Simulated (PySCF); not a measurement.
Isomers of C5H13PSSi, one conformer each; single-point electronic energies without zero-point terms and without any empirical dispersion term.

Level: PBE0/pcSseg-1 in PySCF, non-relativistic, each on one gas-phase PBE0-D3(BJ)/def2-SVP geometry that isn't relaxed in the solvent. The solvent is an IEF-PCM continuum (van der Waals radii × 1.2). Only the electrostatic response of the medium enters.

```csv
isomer,"relative energy, gas (kcal/mol)",dipole (D)
`C[SiH2]P1CCSCC1`,0.0,1.35
`S1CCP(CC1)C[SiH3]`,10.1,1.11
```

Task: How do the relative energies look in tetrahydrofuran (ε = 7.426)?

Result: 
```csv
isomer,"relative energy, solvent (kcal/mol)",E(solvent) − E(gas) (kcal/mol),dipole in solvent (D)
`C[SiH2]P1CCSCC1`,0.0,-4.0,1.71
`S1CCP(CC1)C[SiH3]`,10.0,-4.1,1.51
```

The order is unchanged. Conformers: `[CH3:1][SiH2:2][P:3]1[CH2:4][CH2:5][S:6][CH2:7][CH2:8]1` with C1–Si2–P3–C4 -72°, Si2–P3–C4–C5 -162°, P3–C4–C5–S6 69°, C4–C5–S6–C7 -61°, C5–S6–C7–C8 61°; `[SiH3:1][CH2:2][P:3]1[CH2:4][CH2:5][S:6][CH2:7][CH2:8]1` with Si1–C2–P3–C4 -73°, C2–P3–C4–C5 -164°, P3–C4–C5–S6 69°, C4–C5–S6–C7 -60°, C5–S6–C7–C8 60°. The gains span 0.1 kcal/mol, the gas-phase energies 10.1 kcal/mol.

Run times: 4 timed runs behind this (PBE0/pcSseg-1 NMR shielding; inputs of 21 atoms) took 34 to 44 s of wall time each, on one thread of Arm Neoverse V1 or Intel Xeon 6975P-C. The hosts were shared with other jobs, which can slow a run.
